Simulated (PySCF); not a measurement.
Isomers of C7H13OPSi, mass 172.047 u with the commonest isotopes. Level of theory: PBE0/pcSseg-1 in PySCF (dipole) on a GFN2-xTB geometry, gas phase. One conformer each, none proved a minimum here; rigid rotors.

Task: Order these by dipole moment, smallest first.
A. `Cc1coc([Si](C)(C)C)p1`
B. `[O:1]=[P@:2]1([CH:3]2[CH2:4][CH2:5]2)[CH2:6][CH:7]=[C:8]([SiH3:9])[CH2:10]1` with O1–P2–C3–C4 -35°, P2–C3–C4–C5 106°, O1–P2–C6–C7 -147°, P2–C6–C7–C8 17°, C7–C8–C10–P2 -19°
C. `[CH3:1][CH2:2][P:3]([CH2:4][SiH3:5])[c:6]1[cH:7][cH:8][o:9][cH:10]1` with C1–C2–P3–C4 76°, C2–P3–C4–Si5 165°, C2–P3–C6–C7 -57°
D. `[CH3:1][O:2][c:3]1[cH:4][cH:5][cH:6][p:7]1[SiH:8]([CH3:9])[CH3:10]` with C1–O2–C3–C4 2°, C6–P7–Si8–C9 -76°

Result: A (1.03 D), C (1.62 D), D (1.74 D), B (3.45 D).

Task: Order these by rotational constant C, largest first.
A. `[CH3:1][CH2:2][P:3]([CH2:4][SiH3:5])[c:6]1[cH:7][cH:8][o:9][cH:10]1` with C1–C2–P3–C4 76°, C2–P3–C4–Si5 165°, C2–P3–C6–C7 -57°
B. `[O:1]=[P@:2]1([CH:3]2[CH2:4][CH2:5]2)[CH2:6][CH:7]=[C:8]([SiH3:9])[CH2:10]1` with O1–P2–C3–C4 -35°, P2–C3–C4–C5 106°, O1–P2–C6–C7 -147°, P2–C6–C7–C8 17°, C7–C8–C10–P2 -19°
C. `Cc1oc([Si](C)(C)C)cp1`
D. `[CH2:1]=[C:2]([CH:3]1[CH2:4][CH2:5]1)[Si@:6]1([PH2:7])[CH2:8][CH2:9][O:10]1` with C1–C2–C3–C4 150°, C1–C2–Si6–P7 -112°, C2–Si6–P7–H 21° and 114°
E. `[CH3:1][O:2][c:3]1[cH:4][cH:5][cH:6][p:7]1[SiH:8]([CH3:9])[CH3:10]` with C1–O2–C3–C4 2°, C6–P7–Si8–C9 -76°

Result: D (676.0 MHz), E (573.6 MHz), B (545.5 MHz), A (528.5 MHz), C (509.0 MHz).

Task: Order these by radius of gyration √(Σ m r²/M), largest first.
A. `CC1=PC=C([Si](C)(C)C)O1`
B. `[CH3:1][O:2][c:3]1[cH:4][cH:5][cH:6][p:7]1[SiH:8]([CH3:9])[CH3:10]` with C1–O2–C3–C4 2°, C6–P7–Si8–C9 -76°
C. `[CH3:1][CH2:2][P:3]([CH2:4][SiH3:5])[c:6]1[cH:7][cH:8][o:9][cH:10]1` with C1–C2–P3–C4 76°, C2–P3–C4–Si5 165°, C2–P3–C6–C7 -57°
D. `[CH2:1]=[C:2]([CH:3]1[CH2:4][CH2:5]1)[Si@:6]1([PH2:7])[CH2:8][CH2:9][O:10]1` with C1–C2–C3–C4 150°, C1–C2–Si6–P7 -112°, C2–Si6–P7–H 21° and 114°

Result: A (2.502 Å), C (2.454 Å), B (2.336 Å), D (2.284 Å).

```tsv
SMILES	point group	Ia (u·Å²)	Ib (u·Å²)	Ic (u·Å²)	κ	μa (D)	μb (D)	μc (D)
CCP(C[SiH3])c1ccoc1	C1	456.70	659.05	956.18	-0.18	0.24	0.59	1.49
C#CCP(C[SiH3])CC(C)=O	C1	353.50	743.59	967.75	-0.65	1.66	0.16	0.43
C=C(C1CC1)[Si@]1(P)CCO1	C1	419.67	627.53	747.59	-0.51	1.35	0.74	0.71
COc1cccp1[SiH](C)C	C1	372.50	623.57	881.09	-0.40	0.50	0.86	1.43
Cc1oc([Si](C)(C)C)cp1	C1	299.55	862.18	992.90	-0.87	1.25	0.99	0.01
Cc1coc([Si](C)(C)C)p1	C1	267.01	874.59	973.76	-0.91	0.33	0.98	0.03
O=[P@]1(C2CC2)CC=C([SiH3])C1	C1	274.86	858.04	926.42	-0.93	1.82	1.82	2.29
```

Cost: 7 timed runs behind this (PBE0/pcSseg-1 NMR shielding; inputs of 23 atoms) needed 50 s to 3.9 min of wall time each (median 89 s), on one thread of various AMD EPYC, Arm Neoverse and Intel Xeon processors (where recorded). Some hosts were shared with other jobs.
